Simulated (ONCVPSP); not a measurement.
**Po ONCV: all-electron and pseudo phase curves**

Po, optimised norm-conserving Vanderbilt (ONCV), made with ONCVPSP 4.0.1 (PBEsol, scalar-relativistic). Core [Xe] 4f14 5d10, reference 6s2 6p4. Waves: 6s: rc 1.70 bohr, ncon 5, nbas 9, qcut 3.1 1/bohr, 1 projector; 6p: rc 2.20 bohr, ncon 5, nbas 9, qcut 4.3 1/bohr, 1 projector. Local part: polynomial inside 1.25 bohr (lpopt 3, dvloc0 1 Ha). Core correction: Teter function, fcfact 5.75, rcfact 1.75.

The phase is arctan(r·R′/R) of the radial function R(r), unwrapped; energies in Ha, scanned from -2 to 5 Ha. A pole is an energy at which the radial function vanishes at the test radius. The pseudo phase is shifted by a multiple of π to meet the all-electron one at the reference energy, and phase errors are pseudo minus all-electron; the curves can meet again beyond the range given. Levels narrower than the energy grid can be missing from the lists of poles.

```csv
channel,radius (bohr),reference energy (Ha),"poles, all-electron","poles, pseudo",unbroken range about the reference energy with phases within 0.05 rad,phase error 1 Ha above the reference energy (rad)
s,1.72,-0.62,3.07,2.23,below 2.1,-0.011
p,2.24,-0.21,1.63,"-1.10, 1.59",-0.8 to 2.8,+0.001
```

Note: ghosts flagged at negative energy: s at -114.6 eV, p at -30.4 eV; no localised positive-energy state flagged. A true bound ghost makes a file unfit for plane-wave use.

Phases in the s channel:

```tsv
E (Ha)	all-electron	pseudo
-1.98	0.824	0.809
-1.80	0.718	0.702
-1.62	0.580	0.564
-1.44	0.403	0.389
-1.26	0.184	0.172
-1.08	-0.068	-0.075
-0.90	-0.326	-0.328
-0.72	-0.558	-0.558
-0.54	-0.750	-0.750
-0.36	-0.900	-0.902
-0.18	-1.017	-1.021
0.00	-1.109	-1.114
0.18	-1.181	-1.189
0.36	-1.239	-1.250
0.54	-1.287	-1.300
0.72	-1.327	-1.343
0.90	-1.361	-1.380
1.08	-1.390	-1.412
1.26	-1.415	-1.441
1.44	-1.438	-1.468
1.62	-1.458	-1.492
1.80	-1.476	-1.516
1.98	-1.492	-1.539
2.16	-1.507	-1.561
2.34	-1.522	-1.585
2.52	-1.535	-1.609
2.70	-1.547	-1.636
2.88	-1.559	-1.666
3.06	-1.570	-1.703
3.24	-1.581	-1.749
3.42	-1.592	-1.811
3.60	-1.602	-1.903
3.78	-1.613	-2.058
3.96	-1.623	-2.359
4.14	-1.634	-2.972
4.32	-1.644	-3.689
4.50	-1.655	-4.083
4.68	-1.667	-4.274
4.86	-1.679	-4.382
```

The phases are scanned on a grid, which can step over a narrow ghost, so a range of agreement may be shorter than given.

Timing: the ONCVPSP run behind this needed 2.6 s (wall time) on one thread (processor not recorded).
